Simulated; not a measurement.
`[NH2][Hf]([NH2])([F])[Cl]` + `F/C=C/Br` → `[NH2][Hf]([F])([Cl])[Br]` + `N/C=C\F`  (formal exchange of groups at the Hf–N bond)

Isolated molecules relaxed with PBE0-D4/def2-TZVP; ΔE leaves out vibrations. CCSD(T)/CBS adds triple-zeta CCSD(T) − MP2 to the extrapolated MP2 energy (def2 sets, frozen cores). Double bonds are as drawn, so ΔE can hold a change between cis and trans. Functionals use def2-TZVPP. Elements past krypton have def2 core potentials. For Br, Hf outer-core shells are correlated without core-valence functions, which leaves a few kJ/mol of doubt a bond. Scalar relativity is left out up to krypton. One conformer a species, not always the lowest.

CCSD(T)/CBS gives -112.5 kJ/mol.

(1) Another level gave -111.4 kJ/mol. Which?
A. PBE0/def2-TZVPP
B. revPBE-D4/def2-TZVPP
C. CAM-B3LYP/def2-TZVPP
D. HF/def2-TZVPP

Largest T1 diagnostic among the species: 0.014.

Answers

(1) B. revPBE-D4 -111.4, HF/def2-TZVPP -130.2, PBE0 -120.8, CAM-B3LYP -116.3 kJ/mol.

From r2SCAN to r2SCAN0 (25 % exact exchange), in def2-TZVPP and without D4, ΔE moves by −3.6 kJ/mol. Leaving LDA and LC-ωPBE aside and taking each functional with its dispersion term where it has one, the values, not all of them listed here, spread over 16.4 kJ/mol, from r2SCAN0-D4 to BLYP-D4. LDA lies −8.3 kJ/mol from PBE without D4.

CCSD(T)/CBS has its own doubt, a few kJ/mol and more with outer-core shells, so smaller differences from it don't rank the levels.

Wall-clock times of runs on species here (6 to 9 atoms): revPBE-D4/def2-TZVPP single point (4 runs), 1.6 to 2.9 s each; PBE-D4/def2-TZVPP single point (4 runs), 1.9 to 3.5 s each; r2SCAN0-D4/def2-TZVPP single point (4 runs), 3.2 to 8.5 s each; CCSD(T)/def2-TZVPP single point (4 runs), 40 s to 5.8 min each. They ran on 2 to 4 threads of Arm Neoverse V1 or Arm Neoverse V2. The hosts were shared with other jobs. The program was a development build.
